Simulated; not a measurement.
Reaction (isomerisation): `N=C([SiH3])CN` → `C[SiH](N)C=N`

Program: an electronic-structure code. Geometries: PBE0-D4/def2-TZVP. ΔE: electronic, gas phase. CBS: MP2 limit from def2 TZ/QZ plus the TZ coupled-cluster correction, frozen cores. Functionals use def2-TZVPP. HSE06 is defined as in plane-wave codes. One conformer a species, not always the lowest.

CCSD(T)/CBS gives -151.7 kJ/mol.

Task: Another level gave -151.4 kJ/mol. Which?
A. HSE06-D4/def2-TZVPP
B. RPA@PBE/def2-TZVPP
C. BHLYP-D4/def2-TZVPP
D. LDA (SPW92)/def2-TZVPP

Result: C. BHLYP-D4 -151.4, RPA@PBE/def2-TZVPP -138.5, HSE06-D4 -144.0, LDA (SPW92) -132.3 kJ/mol.

Largest T1 diagnostic among the species: 0.012.

From PBE to PBE0 (25 % exact exchange), in def2-TZVPP and without D4, ΔE moves by −3.6 kJ/mol. At CCSD(T), def2-SVP lies +38.5 kJ/mol from the extrapolated value and def2-TZVPP +4.6 kJ/mol.

CCSD(T)/CBS has its own doubt, a few kJ/mol and more with outer-core shells, so smaller differences from it don't rank the levels.

Wall-clock times of runs on species here (13 atoms): PBE0-D4/def2-TZVPP single point (2 runs), 2.3 to 2.8 s each; CCSD(T)/def2-TZVPP single point (2 runs), 1.7 to 3.3 min each. They ran on 4 threads of Arm Neoverse V2 or Intel Xeon Platinum 8488C. The hosts were shared with other jobs. The program was a development build.
